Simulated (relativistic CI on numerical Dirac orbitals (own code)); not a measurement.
## What each ingredient does to the levels of Ts85+

Base calculation: Dirac-Coulomb-Breit CI, separate exchange-only KLI orbitals for each configuration, model QED, unscaled Slater integrals.

CI space (outside the closed core [Ar] 3d10): 4s2 4p2, 4s2 4p 4d, 4s 4p3, 4s2 4d2, 4s2 4p 4f, 4p4, 4s 4p2 4d, 4s2 4f2, 4s 4p2 4f, 4s2 4d 4f, 4p2 4d2, 4s 4p 4d2, 4p2 4f2, 4p3 4d, 4s 4p 4d 4f, 4p3 4f. Levels of other configurations are missing.

The lowest level and the first level of each name with at least 55 % of one term (blank where a level has no safe partner in the second run):

| Level | Base (eV) | Shift (eV) |
| --- | --- | --- |
| 4s2 4p2 3P_0 | 0.00 | 0.00 |
| 4s2 4p2 3P_1 | 1241.67 | +12.49 |
| 4s2 4p2 1D_2 | 1248.62 | +12.79 |
| 4s2 4p 4d 3F°_2 | 1555.76 | +14.19 |
| 4s2 4p 4f 3G_3 | 2113.77 | +18.95 |
| 4s2 4p2 3P_2 | 2497.75 | +24.83 |
| 4s2 4p2 1S_0 | 2514.98 | +24.46 |
| 4s 4p3 3D°_3 | 2712.04 | +17.56 |
| 4s 4p3 3P°_0 | 2720.95 | +16.83 |
| 4s 4p3 1D°_2 | 2738.90 | +17.68 |
| 4s2 4p 4d 3P°_0 | 2834.11 | +25.69 |
| 4p4 3P_2 | 2959.36 | +9.93 |
| 4s 4p2 4d 5D_0 | 3003.14 | +17.27 |
| 4s2 4p 4d 3F°_4 | 3020.84 | +29.61 |
| 4s 4p2 4d 3F_2 | 3039.97 | +18.80 |
| 4s2 4p 4d 3D°_3 | 3053.32 | +29.43 |
| 4s2 4p 4d 1P°_1 | 3060.37 | +28.97 |
| 4s 4p2 4d 3P_0 | 3082.47 | +18.49 |
| 4s2 4d2 3F_2 | 3163.32 | +27.47 |
| 4s2 4d2 3P_0 | 3182.10 | +26.89 |
| 4s 4p2 4d 3G_5 | 3230.89 | +22.47 |

At this charge energies of transitions that change n are usually good to better than 1 %, and those within a shell (Δn = 0) to a few per cent.

Q: One thing was changed in a second run, which moved the levels as shown. Which?
A. P86 correlation estimate
B. QED terms removed
C. configuration mixing switched off
D. Breit term removed

A: D. Breit term removed. The Breit term mainly narrows fine-structure intervals, so removing it widens them.

LS names give the leading component of a level, which can be under half, so a name can repeat, a term be missing and a line seem to break the LS rules.

Of two timed runs behind this, the shorter took 0.72 s of wall time and the longer 0.96 s, on one thread (processor not recorded).
